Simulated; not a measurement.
`C=N[SiH](O)[SiH3]` + `N#CO[SiH3]` → `O[SiH]([SiH3])O[SiH3]` + `C=NC#N`  (formal exchange of groups at the Si–N bond)

Calculated with an electronic-structure code (gas phase, PBE0-D4/def2-TZVP geometries, no zero-point term in ΔE). CCSD(T)/CBS is the MP2 limit (def2-TZVPP, def2-QZVPP) plus CCSD(T) − MP2 in def2-TZVPP, frozen cores. Functionals use def2-TZVPP. B3LYP here is the variant with VWN-RPA as its local correlation; programs differ in this. HSE06 is defined as in plane-wave codes. One conformer a species, not always the lowest.

| level | ΔE (kJ/mol) | difference from CCSD(T)/CBS |
| --- | --- | --- |
| LDA (SPW92) | -108.1 | 6.3 |
| PBE-D4 | -107.6 | 6.8 |
| revPBE-D4 | -106.5 | 7.9 |
| BLYP-D4 | -111.4 | 3.0 |
| r2SCAN-D4 | -115.1 | -0.7 |
| B97M-V | -118.2 | -3.8 |
| PBE0-D4 | -109.3 | 5.1 |
| B3LYP-D4 | -112.9 | 1.5 |
| r2SCANh-D4 | -114.8 | -0.4 |
| r2SCAN0-D4 | -114.4 | 0.0 |
| HSE06-D4 | -109.3 | 5.1 |
| BHLYP-D4 | -115.8 | -1.4 |
| CAM-B3LYP-D4 | -112.2 | 2.2 |
| ωB97X-V | -107.9 | 6.5 |
| ωB97M-V | -109.0 | 5.4 |
| PBE | -106.2 | 8.2 |
| revPBE | -104.7 | 9.7 |
| BLYP | -108.9 | 5.5 |
| r2SCAN | -114.6 | -0.2 |
| PBE0 | -107.9 | 6.5 |
| r2SCANh | -114.2 | 0.2 |
| r2SCAN0 | -113.7 | 0.7 |
| BHLYP | -113.0 | 1.4 |
| CAM-B3LYP | -110.5 | 3.9 |
| LC-ωPBE | -106.2 | 8.2 |
| RPA@PBE/def2-TZVPP | -109.4 | 5.0 |
| HF/def2-SVP | -103.7 | 10.7 |
| MP2/def2-SVP | -103.3 | 11.1 |
| CCSD/def2-SVP | -103.4 | 11.0 |
| CCSD(T)/def2-SVP | -103.7 | 10.7 |
| HF/def2-TZVPP | -112.9 | 1.5 |
| MP2/def2-TZVPP | -113.0 | 1.4 |
| SCS-MP2/def2-TZVPP | -112.6 | 1.8 |
| CCSD(T)/def2-TZVPP | -113.1 | 1.3 |
| HF/def2-QZVPP | -114.1 | 0.3 |
| MP2/def2-QZVPP | -114.2 | 0.2 |
| SCS-MP2/def2-QZVPP | -113.8 | 0.6 |
| HF/CBS(def2) | -114.2 | 0.2 |
| MP2/CBS(def2) | -114.3 | 0.1 |
| CCSD/CBS(def2) | -113.8 | 0.6 |
| CCSD(T)/CBS | -114.4 | 0 |

Largest T1 diagnostic among the species: 0.016.

From BLYP to BHLYP (50 % exact exchange), in def2-TZVPP and without D4, ΔE moves by −4.1 kJ/mol. At CCSD(T), def2-SVP lies +10.7 kJ/mol from the extrapolated value and def2-TZVPP +1.3 kJ/mol.

CCSD(T)/CBS has its own doubt, a few kJ/mol and more with outer-core shells, so smaller differences from it don't rank the levels.

Wall times of runs on species here (6 to 13 atoms): revPBE-D4/def2-TZVPP single point (4 runs), 1.1 to 7 s each on 2 to 4 threads; CCSD(T)/def2-SVP single point (4 runs), 1.2 to 17 s each on 2 to 4 threads; wB97X-V/def2-TZVPP single point (4 runs), 4.2 to 17 s each on 2 to 4 threads; PBE0-D4/def2-TZVP vibrational analysis (4 runs), 42 s to 2.4 min each on 2 to 4 threads, plus one NVIDIA H100 GPU for one of the runs. They ran on various Arm Neoverse and Intel Xeon processors (where recorded). Some hosts and some GPUs were shared with other jobs. The program was a development build.
